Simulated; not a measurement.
Zn V, configuration [Ar] 3d8 (the NIST ground configuration). Calculated with a radial shooting solver on a logarithmic mesh with Libxc functionals: scalar-relativistic Kohn-Sham, RPBE, spin-polarised, spherical densities, finite nucleus; open shells are filled with parallel spins first; Fermi nuclear charge, rms radius 3.9283 fm.

Local quantities along the radius. ELF = 1/(1 + alpha^2) is the electron localisation function; alpha = (tau - tau_W)/tau_unif compares the Pauli kinetic energy density with that of the uniform gas (summed over spins). tau is taken from the large components.

```
   r/bohr * ELF (the largest magnitude, 1, reaches the edge; | marks zero)
 0.004173 |                                                      *
  0.00539 |                                                      *
 0.006963 |                                                      *
 0.009067 |                                                      *
  0.01171 |                                                      *
  0.01525 |                                                      *
   0.0197 |                                                      *
  0.02565 |                                                     *
  0.03314 |                                                    *
  0.04315 |                                             *
  0.05574 |                             *
    0.072 |                *
  0.09375 |                  *
   0.1211 |                                *
   0.1577 |                                          *
   0.2037 |                                          *
   0.2652 |                        *
   0.3426 |          *
   0.4461 |                         *
   0.5763 |                                        *
   0.7444 |                                         *
   0.9694 |                                 *
    1.252 |                *
     1.63 |   *
    2.106 |*
    2.743 *
    3.543 *
```

On this mesh the ELF has minima near r = 0.082, 0.34 bohr, which separate the shells, and maxima near 0.18 (0.81), 0.66 (0.78).

Timing: the run behind this needed 0.22 s of wall time on one thread of Arm Neoverse N1. The host was shared with other jobs, which can slow a run.
